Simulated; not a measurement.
`C=COCCCl` + `[ZnH2]` → `Cl[CH2][ZnH]` + `C=COC`  (formal exchange of groups at a C–C bond)

Isolated molecules relaxed with PBE0-D4/def2-TZVP; ΔE leaves out vibrations. CCSD(T)/CBS adds triple-zeta CCSD(T) − MP2 to the extrapolated MP2 energy (def2 sets, frozen cores). DFT in def2-TZVPP. B3LYP here is the variant with VWN-RPA as its local correlation; programs differ in this. Scalar relativity is left out up to krypton. Each species was taken in one conformer, which may not be the lowest.

`C=COCCCl`:

Z-matrix (Å, degrees):
```
C
C 1 1.508
O 1 1.410 2 106.6
H 1 1.096 2 110.5 3 120.1
H 1 1.096 2 110.5 3 -120.1
Cl 2 1.776 1 109.5 3 -180.0
H 2 1.089 1 111.1 3 -61.0
H 2 1.089 1 111.1 3 61.0
C 3 1.347 1 116.6 2 179.9
C 9 1.329 3 127.8 1 0.1
H 9 1.084 3 110.1 1 -180.0
H 10 1.081 9 123.6 3 0.0
H 10 1.081 9 118.6 3 -180.0
```

`[ZnH2]`:

Z-matrix (Å, degrees):
```
Zn
H 1 1.544
H 1 1.544 2 180.0
```

`Cl[CH2][ZnH]`:

Cartesian coordinates in Å:
```
Cl 0.694 -0.606 1.736
C 0.232 0.516 0.400
Zn -0.508 -0.626 -1.004
H -0.473 1.231 0.823
H 1.136 1.055 0.118
H -1.080 -1.571 -2.072
```

`C=COC`:

Cartesian coordinates in Å:
```
C -0.559 -1.312 0.241
C 0.680 -0.833 0.183
O 1.069 0.432 -0.053
C 0.044 1.372 -0.268
H -1.442 -0.705 0.096
H -0.699 -2.364 0.443
H 1.547 -1.468 0.334
H 0.531 2.330 -0.441
H -0.560 1.103 -1.142
H -0.611 1.446 0.607
```

| level | ΔE (kcal/mol) | difference from CCSD(T)/CBS |
| --- | --- | --- |
| PBE-D4 | -2.9 | -0.3 |
| r2SCAN-D4 | -2.5 | 0.1 |
| PBE0-D4 | -1.9 | 0.7 |
| B3LYP-D4 | -2.2 | 0.4 |
| ωB97X-V | -1.2 | 1.4 |
| ωB97M-V | -1.6 | 1.0 |
| B2PLYP | -2.8 | -0.2 |
| PBE | -3.6 | -1.0 |
| r2SCAN | -2.8 | -0.2 |
| PBE0 | -2.5 | 0.1 |
| B3LYP | -3.2 | -0.6 |
| HF/def2-TZVPP | 0.2 | 2.8 |
| MP2/def2-TZVPP | -2.4 | 0.2 |
| SCS-MP2/def2-TZVPP | -1.9 | 0.7 |
| CCSD/def2-TZVPP | -1.4 | 1.2 |
| CCSD(T)/def2-TZVPP | -1.6 | 1.0 |
| HF/def2-QZVPP | -0.1 | 2.5 |
| MP2/def2-QZVPP | -3.1 | -0.5 |
| SCS-MP2/def2-QZVPP | -2.5 | 0.1 |
| HF/CBS(def2) | -0.1 | 2.5 |
| MP2/CBS(def2) | -3.5 | -0.9 |
| CCSD/CBS(def2) | -2.4 | 0.2 |
| CCSD(T)/CBS | -2.6 | 0 |

Largest T1 diagnostic among the species: 0.016.

From PBE to PBE0 (25 % exact exchange), in def2-TZVPP and without D4, ΔE moves by +1.1 kcal/mol. In def2-TZVPP, CCSD(T) changes the Hartree–Fock value by −1.7 kcal/mol (the triples alone add −0.2 kcal/mol) and MP2 by −2.6 kcal/mol. The D4 term adds +1.0 kcal/mol with B3LYP and +0.6 kcal/mol with PBE0; it sums over pairs of atoms, weighted by their polarisabilities, and B3LYP, whose exchange is more repulsive, gets the larger term.

Wall-clock times of runs on species here (3 to 13 atoms): PBE-D4/def2-TZVPP single point (4 runs), 0.85 to 7.5 s each on 2 threads, plus one NVIDIA H100 GPU for one of the runs; B3LYP-D4/def2-TZVPP single point (4 runs), 1.1 to 14 s each on 2 threads, plus one NVIDIA H100 GPU for one of the runs; PBE0-D4/def2-TZVP relaxation (4 runs), 3.4 to 22 s each on 2 threads, plus one NVIDIA H100 GPU for one of the runs; CCSD(T)/def2-TZVPP single point (2 runs), 14 s to 2 min each on 2 threads, plus one NVIDIA H100 GPU for one of the runs. They ran on AMD EPYC 7R13 or Arm Neoverse V2 (where recorded). Some hosts and some GPUs were shared, and the program was a development build.
